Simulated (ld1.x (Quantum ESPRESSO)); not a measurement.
## Transferability test, ultrasoft potential for molybdenum (Mo)

ld1.x (Quantum ESPRESSO) 7.5 input, shortened:

```
&input
   title='Mo', zed=42., rel=2, dft='PZ', iswitch=3,
   config='[Kr] 4d5.5 5s0.5 5p0', rel_dist='average'
 /
 &inputp
   pseudotype=3, tm=.true., lloc=-2, rcloc=1.70,
   nlcc=.false.,
   which_augfun='PSQ', rmatch_augfun_nc=.true.
 /
6
5S  1  0   0.50   0.00  2.15  2.90  0.0
5S  1  0   0.00   0.20  2.15  2.90  0.0
4P  2  1   6.00   0.00  1.65  1.80  0.0
5P  3  1   0.00   0.00  1.65  1.80  0.0
4D  3  2   5.50   0.00  1.95  2.75  0.0
4D  3  2   0.00   4.25  1.95  2.75  0.0
 &test
   configts(1)='4p6 4d5.5 5s0.5 5p0'
 /
```

Open shells are filled in proportion to 2j + 1 (rel_dist='average').

Energies are relative to the spin-unpolarised reference configuration 4p6 4d5.5 5s0.5 5p0; without spin polarisation the order of configurations can differ from experiment. Not all tests gave a result: test run stopped at test 4 of 7 (negative rho).

| valence configuration | charge | ΔE all-electron (eV) | error AE − PS (meV) |
| --- | --- | --- | --- |
| 4p6 4d5 5s1 5p0 | 0 | -0.310 | +0.9 |
| 4p6 4d5 5s0 5p0 | +1 | 6.877 | -0.3 |
| 4p6 4d4 5s0 5p0 | +2 | 22.579 | +0.3 |

Levels in the configuration 4p6 4d5 5s0 5p0:

```json
{"level": "4p j=1/2", "all-electron (eV)": "-47.168", "pseudo (eV)": "-47.173"}
{"level": "4p j=3/2", "all-electron (eV)": "-44.647", "pseudo (eV)": "-44.651"}
{"level": "4d j=3/2", "all-electron (eV)": "-10.793", "pseudo (eV)": "-10.794"}
{"level": "4d j=5/2", "all-electron (eV)": "-10.576", "pseudo (eV)": "-10.578"}
```

Timing: the calculation behind this took 2 s of wall time on one thread (processor not recorded).
